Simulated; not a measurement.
Reactions of CAlF₂NO (`O=C=[N][Al]([F])[F]`).

Gas-phase electronic energies from the program, PBE0-D4/def2-TZVP geometries. CCSD(T)/CBS adds triple-zeta CCSD(T) − MP2 to the extrapolated MP2 energy (def2 sets, frozen cores). Small cases extrapolate CCSD(T) itself. Functionals use def2-TZVPP. One conformer a species, not always the lowest. Close contacts that the SMILES don't draw, and that count in the energies: F···Al 2.03 Å in `[F][Al]([F])[O]CC(F)(F)F`.

```tsv
reaction	RPA@PBE/def2-TZVPP (kJ/mol)	CCSD(T)/def2-SVP (kJ/mol)	revPBE-D4 (kJ/mol)	CCSD(T)/CBS(def2) (kJ/mol)
`O=C=[N][Al]([F])[F]` + NH₃ → `[NH2][Al]([F])[F]` + `N=C=O`	43	50	39	44
`O=C=[N][Al]([F])[F]` + HCl → `[F][Al]([F])[Cl]` + `N=C=O`	-11	-9	-21	-17
`O=C=[N][Al]([F])[F]` + H₂S → `[F][Al]([F])[SH]` + `N=C=O`	30	38	15	26
`O=C=[N][Al]([F])[F]` + `OCC(F)(F)F` → `[F][Al]([F])[O]CC(F)(F)F` + `N=C=O`	-9	-9	-5	-7
`O=C=[N][Al]([F])[F]` + H–F → `[F][Al]([F])[F]` + `N=C=O`	-37	-34	-36	-36
```

Largest T1 diagnostic: 0.018, for `N=C=O`.

Extrapolated directly: `O=C=[N][Al]([F])[F]` + HCl → `[F][Al]([F])[Cl]` + `N=C=O`; `O=C=[N][Al]([F])[F]` + H–F → `[F][Al]([F])[F]` + `N=C=O`.

Wall-clock times of runs on species here: PBE0-D4/def2-TZVP vibrational analysis (10 runs), 1.2 s to 2.5 min each. They ran on 2 to 4 threads of various AMD EPYC and Arm Neoverse processors (where recorded). Some shared hosts; development build.
